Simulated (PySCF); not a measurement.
# Excitation energy of Po²⁺ by level of theory

Po²⁺ [Xe] 4f14 5d10 6s2 6p2 (3P) → Po²⁺ [Xe] 4f14 5d10 6s1 6p2 6d1 (high-spin determinant), as a difference of total energies. Calculation: PySCF 2.14, in aug-cc-pwCVTZ-DK3; the spin-free X2C one-electron Hamiltonian (Gaussian nucleus). Correlated levels: valence: [Xe] 4f14 5d10 frozen. The calculations carry no spin-orbit coupling.

```
           method  excitation energy (cm⁻¹)
              UHF                    173720
    MP2 (valence)                    179140
SCS-MP2 (valence)                    182090
   CCSD (valence)                    177350
CCSD(T) (valence)                    176830
```

Spin-orbit coupling is strong in these open shells (close to jj coupling). The scalar numbers leave it out and a first-order estimate fails, so it can dominate the gap to the real levels.

The promoted electron is Rydberg-like, and one or two diffuse shells describe it only roughly, which tends to raise the upper state.

The coupled-cluster amplitudes are large for the upper state (T1 above 0.03 or a double amplitude above 0.15), so a single reference is strained.

One determinant can mix LS terms or lose the atom's symmetry, so its energy needn't be that of a pure term.
